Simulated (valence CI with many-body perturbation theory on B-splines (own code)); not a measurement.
**E1 line list for Fm⁶⁶⁺**

Level of theory: valence CI with perturbative core correlation (CI+MBPT): six valence electrons over a frozen Dirac-Fock core [Ar] 3d10, radial functions for each j: 9 s, 9 p, 8 d, 6 f, 3 g, 1 h, with the one-electron correlation potential Σ1 (screened to all orders), the two-electron term Σ2, the three-electron term Σ3, Breit, model QED; selected single and double excitations, second order for the rest, scaled by the run's own slope (own B-spline code, finite nucleus).

The last digits are not significant, and no measured levels were compared; by estimate large intervals hold to a few tenths of a per cent, small ones and those within an open d or f shell to about a per cent. Among the levels kept, up to 690 cm⁻¹ of a level comes from second order outside the variational space, and about a tenth of that is noise between levels of different J, which matters for small intervals.

Lines 151 to 179 of 179 in falling wavelength, among levels below 769.77 eV, chosen from the strongest by gf and those to the six lowest levels. Wavelengths and rates use the calculated energies. Electric multipoles are in the length gauge with retardation, E1 and E2 with the static RPA response of the core. Weak lines are less certain than strong ones. Lines between different terms over intervals too small for the method are left out, as are lines whose strength nearly cancels. The highest levels of a list are the least certain.

Levels are named by their leading jj configuration (3d3/2^4 stands for four electrons in 3d with j = 3/2), which in mixed levels can hold well under half, so a name can repeat and another be missing. Letters in brackets count levels of one name in rising energy.

```
λ vac (Å)                               Upper                           Lower   A (s⁻¹)  S (a.u.)
    32.17      (4s^2 4p1/2^2 4p3/2 4f5/2) J=3  (4s^2 4p1/2^2 4p3/2 4d3/2) J=2  1.21e+12  1.39e-01
    32.04      (4s^2 4p1/2^2 4p3/2 4f5/2) J=1  (4s^2 4p1/2^2 4p3/2 4d3/2) J=1  4.15e+11  2.02e-02
    31.92      (4s^2 4p1/2^2 4p3/2 4f5/2) J=1  (4s^2 4p1/2^2 4p3/2 4d3/2) J=0  4.72e+11  2.27e-02
    31.75      (4s^2 4p1/2^2 4p3/2 4f5/2) J=2  (4s^2 4p1/2^2 4p3/2 4d3/2) J=2  1.62e+11  1.28e-02
    31.64      (4s^2 4p1/2^2 4p3/2 4f5/2) J=4  (4s^2 4p1/2^2 4p3/2 4d3/2) J=3  1.91e+12  2.69e-01
    31.54      (4s^2 4p1/2^2 4p3/2 4f5/2) J=1  (4s^2 4p1/2^2 4p3/2 4d3/2) J=2  5.39e+10  2.50e-03
    30.00      (4s^2 4p1/2^2 4p3/2 4f7/2) J=3  (4s^2 4p1/2^2 4p3/2 4d3/2) J=3  5.04e+09  4.70e-04
    29.90      (4s^2 4p1/2^2 4p3/2 4f7/2) J=4  (4s^2 4p1/2^2 4p3/2 4d3/2) J=3  2.58e+11  3.06e-02
    29.54      (4s^2 4p1/2^2 4p3/2 4f7/2) J=3  (4s^2 4p1/2^2 4p3/2 4d3/2) J=2  7.62e+09  6.79e-04
    29.19      (4s^2 4p1/2^2 4p3/2 4f7/2) J=2  (4s^2 4p1/2^2 4p3/2 4d3/2) J=3  6.00e+09  3.68e-04
    29.16      (4s^2 4p1/2^2 4p3/2 4f7/2) J=2  (4s^2 4p1/2^2 4p3/2 4d3/2) J=1  5.87e+09  3.59e-04
    28.75      (4s^2 4p1/2^2 4p3/2 4f7/2) J=2  (4s^2 4p1/2^2 4p3/2 4d3/2) J=2  1.58e+09  9.28e-05
    26.50          (4s^2 4p1/2^2 4d5/2^2) J=4  (4s^2 4p1/2^2 4p3/2 4d3/2) J=3  7.91e+09  6.54e-04
    26.34          (4s^2 4p1/2^2 4d5/2^2) J=2  (4s^2 4p1/2^2 4p3/2 4d3/2) J=3  1.01e+09  4.58e-05
    26.32          (4s^2 4p1/2^2 4d5/2^2) J=2  (4s^2 4p1/2^2 4p3/2 4d3/2) J=1  2.76e+07  1.24e-06
    25.99          (4s^2 4p1/2^2 4d5/2^2) J=2  (4s^2 4p1/2^2 4p3/2 4d3/2) J=2  8.61e+08  3.73e-05
    25.64          (4s^2 4p1/2^2 4d5/2^2) J=0  (4s^2 4p1/2^2 4p3/2 4d3/2) J=1  5.53e+08  4.60e-06
    18.65            (4s 4p1/2^2 4p3/2^3) J=2      (4s^2 4p1/2^2 4p3/2^2) J=2  4.11e+12  6.57e-02
    18.50            (4s 4p1/2^2 4p3/2^3) J=1      (4s^2 4p1/2^2 4p3/2^2) J=0  2.40e+12  2.25e-02
    18.13            (4s 4p1/2^2 4p3/2^3) J=1      (4s^2 4p1/2^2 4p3/2^2) J=2  5.34e+12  4.71e-02
    17.36  (4s^2 4p1/2 4p3/2^2 4d3/2) J=1 [a]      (4s^2 4p1/2^2 4p3/2^2) J=0  2.19e+11  1.69e-03
    17.04  (4s^2 4p1/2 4p3/2^2 4d3/2) J=2 [a]      (4s^2 4p1/2^2 4p3/2^2) J=2  7.99e+09  9.76e-05
    17.03  (4s^2 4p1/2 4p3/2^2 4d3/2) J=1 [a]      (4s^2 4p1/2^2 4p3/2^2) J=2  4.66e+11  3.41e-03
    16.90  (4s^2 4p1/2 4p3/2^2 4d3/2) J=3 [a]      (4s^2 4p1/2^2 4p3/2^2) J=2  1.76e+11  2.94e-03
    16.58  (4s^2 4p1/2 4p3/2^2 4d3/2) J=2 [b]      (4s^2 4p1/2^2 4p3/2^2) J=2  6.91e+11  7.77e-03
    16.48  (4s^2 4p1/2 4p3/2^2 4d3/2) J=1 [b]      (4s^2 4p1/2^2 4p3/2^2) J=0  1.54e+11  1.02e-03
    16.30  (4s^2 4p1/2 4p3/2^2 4d3/2) J=3 [b]      (4s^2 4p1/2^2 4p3/2^2) J=2  1.35e+13  2.03e-01
    16.24  (4s^2 4p1/2 4p3/2^2 4d3/2) J=2 [c]      (4s^2 4p1/2^2 4p3/2^2) J=2  1.64e+13  1.73e-01
    16.19  (4s^2 4p1/2 4p3/2^2 4d3/2) J=1 [b]      (4s^2 4p1/2^2 4p3/2^2) J=2  1.96e+13  1.23e-01
```

Run time: the run behind this needed 11 min of wall time on one thread of Intel Xeon at 2.3 GHz. The host was shared with other jobs.
